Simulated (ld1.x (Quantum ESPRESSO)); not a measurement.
# Configuration tests for uranium (TM)

| Property | Result |
| --- | --- |
| Element | uranium (U) |
| Generator | ld1.x (Quantum ESPRESSO) 7.5 |
| Type | norm-conserving Troullier–Martins (Kleinman–Bylander form) |
| Functional | PBE |
| Relativity | fully relativistic |
| Frozen core | [Xe] 4f14 5d10 |
| Valence charge | 14 |
| Reference configuration | 5f3 6s2 6p6 6d1 7s1.5 7p0.5 |
| Partial waves | 6s (bound): rc 1.40 bohr; 6p (bound): rc 3.00 bohr; 6d (bound): rc 4.20 bohr; 5f (bound): rc 1.55 bohr |
| Local potential | all-electron potential smoothed inside 3.90 bohr (lloc = -1) |
| Core correction | none |

Open shells are filled in proportion to 2j + 1 (rel_dist='average').

Occupied shells without a wave of their own: 7p, 7s. They enter only through the test configuration that unscreens the potential.

Energies are relative to the spin-unpolarised reference configuration 5f3 6s2 6p6 6d1 7s1.5 7p0.5; without spin polarisation the order of configurations can differ from experiment. Not all tests gave a result: 1 of 7 tests not solved or not reliable. Left out of the table: 5f3 6s2 6p6 6d2 7s1 7p0 (solver errors, printed error -1375 eV).

| valence configuration | charge | ΔE all-electron (eV) | error AE − PS (meV) |
| --- | --- | --- | --- |
| 5f3 6s2 6p6 6d1 7s2 7p0 | 0 | -1.537 | -326 |
| 5f3 6s2 6p6 6d1 7s1 7p0 | +1 | 5.178 | +616 |
| 5f3 6s2 6p5 6d1 7s2 7p0 | +1 | 26.838 | -454 |
| 5f3 6s2 6p6 6d0 7s2 7p1 | 0 | -0.015 | -550 |

Task: What are ΔE and the potential's error for 5f3 6s2 6p6 6d0 7s0 7p0?

Result: ΔE = 35.338 eV all-electron; the error (AE − PS) is +2689 meV.

Task: What are ΔE and the potential's error for 5f3 6s2 6p6 6d1 7s0 7p0?

Result: ΔE = 17.226 eV all-electron; the error (AE − PS) is +2020 meV.

The 7p, 7s levels have no wave, so the channel is fitted at the deeper level alone: the likely source of the large errors.

An occupied level of the Bessel-basis test differs from the generator's by 0.04 Ry, so cutoffs and ghosts were not judged. The potential misses its own reference levels by up to 0.8 eV.

The calculation behind this took 4.6 s of wall time on one thread (processor not recorded).
